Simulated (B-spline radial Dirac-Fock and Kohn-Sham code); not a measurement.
## No³⁺: M4-N45N45 lines in intermediate coupling

System: the No³⁺ ion, configuration [Rn] 5f13.

Level of theory: Dirac-Fock energy differences between relaxed states, corrected for Breit and QED terms; a B-spline atomic structure program. The two-hole levels come from diagonalising the Coulomb interaction among the jj configurations; intensities are independent-particle Coulomb rates. Kinetic energies are from the vacuum level. No correlation. Open outer shells are spectators and are not coupled to the holes.

```
kinetic energy (eV)  J  leading jj holes (weight)  leading LS term (weight)
             2641.1  0                N4N4 (1.00)                ³P0 (0.54)
             2654.8  2                N4N4 (1.00)                ³F2 (0.63)
             2723.3  4                N4N5 (1.00)                ¹G4 (0.84)
             2724.1  1                N4N5 (1.00)                ³P1 (1.00)
             2726.5  2                N4N5 (1.00)                ³P2 (0.51)
             2732.0  3                N4N5 (1.00)                ³F3 (1.00)
             2788.2  0                N5N5 (1.00)                ¹S0 (0.54)
             2799.8  2                N5N5 (1.00)                ¹D2 (0.48)
             2804.7  4                N5N5 (1.00)                ³F4 (0.84)
```

The intensity is shared as follows: 2723.3 eV 28.7 %, 2654.8 eV 25.8 %, 2732.0 eV 14.3 %, 2726.5 eV 13.3 %, 2724.1 eV 8.9 %, 2641.1 eV 8.5 %, 2799.8 eV 0.4 %, 2804.7 eV 0.2 %, 2788.2 eV 0.1 %.

The strongest line, by its leading LS label ¹G4, lies at 2723.3 eV. The mean weight of the leading component is 1.00 in jj and 0.71 in LS coupling, so jj labels describe these levels better.

Values without a named source are computed, but for edge energies of neutral atoms, which are taken from tables.
